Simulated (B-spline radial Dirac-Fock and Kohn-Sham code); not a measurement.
X-ray scattering factor of Am⁷⁰⁺

System: Am⁷⁰⁺, configuration [Ar] 3d7.

Input of the calculation (task.json; shells as n, l, electrons):

```json
{"items": [{
  "Z": 95,
  "q": 70,
  "cfg": [[1, 0, 2], [2, 0, 2], [2, 1, 6], [3, 0, 2], [3, 1, 6], [3, 2, 7]],
  "A": 243,
  "rrms": 5.9048,
  "do": ["scatter"],
  "s": [0.0, 0.08, 0.1, 0.12, 0.15, 0.19, 0.23, 0.29, 0.36, 0.45, 0.56, 0.7, 0.87, 1.09, 1.35, 1.68, 2.1, 2.61, 3.25, 4.04, 5.03, 6.27, 7.8],
  "pz": [0, 0.1, 0.15, 0.21, 0.31, 0.45, 0.65, 0.95, 1.4, 2.0, 2.9, 4.2, 6.2, 9.0, 13.0, 19.0, 28.0, 40.0, 58.0, 85.0, 120.0],
  "hv_scatter": [2000, 5000, 10000, 17479.3, 20000, 50000, 200000, 500000]
}]}
```

Launch: `python xray_run.py task.json out`

Level of theory: Dirac-Fock densities; a B-spline atomic structure program. f₀ is the Fourier transform of the spherical electron density, S the Waller-Hartree incoherent function, and s = sin θ/λ.

```
s (Å⁻¹)      f₀       S
      0  25.000   0.000
   0.08  24.984   0.014
    0.1  24.976   0.022
   0.12  24.965   0.031
   0.15  24.945   0.049
   0.19  24.912   0.079
   0.23  24.871   0.115
   0.29  24.796   0.183
   0.36  24.686   0.280
   0.45  24.512   0.435
   0.56  24.250   0.667
    0.7  23.842   1.026
   0.87  23.242   1.548
   1.09  22.318   2.342
   1.35  21.052   3.409
   1.68  19.260   4.882
    2.1  16.857   6.801
   2.61  14.039   9.007
   3.25  11.029  11.405
   4.04   8.375  13.765
   5.03   6.459  15.990
   6.27   5.254  18.019
    7.8   4.306  19.810
```

f₀ starts at the number of electrons, 25, and has fallen to half at s ≈ 2.94 Å⁻¹. The sum of ⟨r²⟩ over the electrons is 0.3315 bohr².
